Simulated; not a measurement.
Consider the redistribution: `N[Si](N)(Br)Br` + `C=CB(C)[SiH3]` → `C=C[Si](N)(N)Br` + `CB([SiH3])Br`.

Program: an electronic-structure code. Geometries: PBE0-D4/def2-TZVP. ΔE: electronic, gas phase. CBS: MP2 limit from def2 TZ/QZ plus the TZ coupled-cluster correction, frozen cores. Functionals use def2-TZVPP. For Br outer-core shells are correlated without core-valence functions, which leaves a few kJ/mol of doubt a bond. Scalar relativity is left out up to krypton. Each species was taken in one conformer, which may not be the lowest.

| level | ΔE (kcal/mol) |
| --- | --- |
| ωB97X-V | 4.6 |
| SCS-MP2/def2-QZVPP | 4.1 |

**Question.** What does CCSD(T)/CBS give? (An estimate is asked.)

**Answer.** The calculation gave: +3.9 kcal/mol. The listed levels differ from it by 0.7, 0.2 kcal/mol.

Largest T1 diagnostic among the species: 0.012.

In def2-TZVPP, CCSD(T) changes the Hartree–Fock value by −2.2 kcal/mol (the triples alone add −0.3 kcal/mol) and MP2 changes it by −1.7 kcal/mol.

CCSD(T)/CBS has its own doubt, a few kJ/mol and more with outer-core shells, so smaller differences from it don't rank the levels.

Wall times of runs on species here: PBE0-D4/def2-TZVP vibrational analysis (2 runs), 50 s to 4.5 min each. They ran on 4 threads of AMD EPYC 9R45 or Arm Neoverse V1. Shared hosts; development build.
